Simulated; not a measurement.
Values are calculated unless marked as measured or tabulated.
All-electron atom: Db0.25+ in [Rn] 5f14 6d0.75 7s2 7p2 (fractional occupations, a model configuration).

Code: a radial shooting solver on a logarithmic mesh with Libxc functionals. Model: Dirac Kohn-Sham, PBE, spin-unpolarised, spherical densities, finite nucleus; open shells are shared between the two j in proportion to 2j + 1; Fermi nuclear charge, rms radius 5.96 fm (estimated from 0.836 A^(1/3) + 0.57 fm).

Energy parts (eV):
| part | energy |
|---|---|
| total | -1080806.63 |
| kinetic | 1445548.14 |
| electron-nucleus | -2902661.51 |
| Hartree | 393091.93 |
| exchange-correlation | -16785.18 |

Orbitals (lengths in bohr, moments of r in powers of bohr; <r^-3> diverges for s and p1/2):
orbital,occ.,eigenvalue (eV),<r^-3>
1s1/2,2,-161083.3,-
2s1/2,2,-31743.94,-
2p1/2,2,-30823.43,-
2p3/2,4,-23251.99,57770
3s1/2,2,-8345.673,-
3p1/2,2,-7907.121,-
3p3/2,4,-6103.758,15220
3d3/2,4,-5416.193,2743
3d5/2,6,-5084.275,1929
4s1/2,2,-2293.521,-
4p1/2,2,-2084.520,-
4p3/2,4,-1584.410,4316
4d3/2,4,-1256.781,751.3
4d5/2,6,-1170.875,511.0
4f5/2,6,-739.3995,135.6
4f7/2,8,-714.8676,124.3
5s1/2,2,-555.3936,-
5p1/2,2,-465.9555,-
5p3/2,4,-330.8527,1157
5d3/2,4,-200.3076,176.3
5d5/2,6,-180.6282,117.2
5f5/2,6,-33.3006,19.35
5f7/2,8,-29.9579,17.23
6s1/2,2,-91.5272,-
6p1/2,2,-62.9930,-
6p3/2,4,-39.9363,182.9
6d3/2,0.3,-9.9235,14.01
6d5/2,0.45,-8.4334,8.594
7s1/2,2,-11.1416,-
7p1/2,0.666667,-5.8866,-
7p3/2,1.33333,-3.8210,16.23

The highest occupied level is 7p3/2 at -3.821 eV. Summed over all electrons, <r^2> = 101.8 bohr^2, which gives a Langevin (diamagnetic) susceptibility term of -80.7 x 10^-6 cm^3/mol. The electron density at the nucleus is 1.878e+07 e/bohr^3.

The run behind this needed 0.25 s of wall time on one thread (processor not recorded).
